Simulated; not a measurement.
All-electron atom: Ti2.75+ in [Ar] 3d(up 1, down 0.25) (fractional occupations, a model configuration). Calculated with a radial shooting solver on a logarithmic mesh with Libxc functionals: non-relativistic Kohn-Sham, SCAN, spin-polarised, spherical densities, point nucleus; meta-GGA in the generalised Kohn-Sham scheme.

Normalised radial functions P(r) = r R(r), r in bohr:

r         3s down  3d down
0.003731   0.0754   0.0000
0.005348   0.1042   0.0000
0.007665   0.1416   0.0000
0.01107    0.1891   0.0001
0.01587    0.2418   0.0003
0.02293    0.2932   0.0007
0.03287    0.3228   0.0020
0.0475     0.2999   0.0054
0.06808    0.1865   0.0140
0.09758   -0.0405   0.0342
0.141     -0.3474   0.0794
0.2021    -0.5662   0.1662
0.292     -0.4620   0.3159
0.4185     0.0712   0.5186
0.6046     0.7877   0.7361
0.8667     1.1167   0.8610
1.242      0.8517   0.8040
1.795      0.3581   0.5700
2.572      0.0761   0.2927
3.717      0.0060   0.0923

3s down: eigenvalue -91.455 eV, 2 radial nodes at r = 0.0925, 0.403 bohr, <r> = 1.00 bohr, 90 % of the charge inside 1.50 bohr. 3d down: eigenvalue -29.635 eV, 0 radial nodes, <r> = 1.29 bohr, 90 % of the charge inside 2.14 bohr.

The run behind this took 0.13 s on one thread (processor not recorded).
